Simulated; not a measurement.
Input (B2PLYP/def2-TZVP):

Input:
```yaml
crystal:
  periodic: [false, false, false]
  atoms:
    - {symbol: Ce, position_ang: [0.03012061, 0.11674394, 0.06311821]}
    - {symbol: O, position_ang: [1.18509916, -0.17020471, -1.31438552]}
    - {symbol: O, position_ang: [-1.40347359, -0.67618887, 0.85677852]}
basis:
  gaussian:
    orbitals: def2-TZVP
hamiltonian:
  xc: {name: B2PLYP}
total_charge: 1
magnetization: {spin_polarized: true, initial_magnetization: 1}
correlation: {electrons: outside_noble_gas}
```

Output:

```
Functional definition: B2PLYP
integrals: 0.21 GiB planned
1174 factors; integrals over basis functions are off by at most 6.6e-4 eV
mean field: 1.03 GiB planned
mean field evaluation 1: about -16958.0849 eV, gradient 1.1e2 eV
mean field evaluation 2: about -16958.2335 eV, gradient 1.1e2 eV
mean field evaluation 4: about -16696.5678 eV, gradient 3.6e2 eV
mean field evaluation 8: about -16995.7359 eV, gradient 1.1e0 eV
mean field evaluation 16: about -16995.8074 eV, gradient 3.8e-2 eV
mean field evaluation 32: about -16995.8074 eV, gradient 1.7e-5 eV
mean field evaluation 64: about -16995.7806 eV, gradient 1.7e0 eV
mean field -16995.80740501 eV, -624.5844019623 hartree, gradient 5.5e-6 eV, S^2 0.779715; 6 other end points of the search recorded, 0 dependent functions left out
15 core orbitals not correlated, not the lowest: weight in the atoms' cores, before any rotation towards them, 0.507 or more for the frozen orbitals, at most 0.490 for the correlated occupied ones
reference -16995.80754317 eV, -624.5844070394 hartree; 8, 7 occupied and 132, 133 virtual orbitals, 1174 factors
second order -21.93173700 eV of doubles, -0.00000000 eV of singles
Total energy: -17001.72911216 eV, -624.8020206860 hartree
```

This state (charge 1, doublet) is run at the relaxed geometry of the species with charge 0 and multiplicity 1.
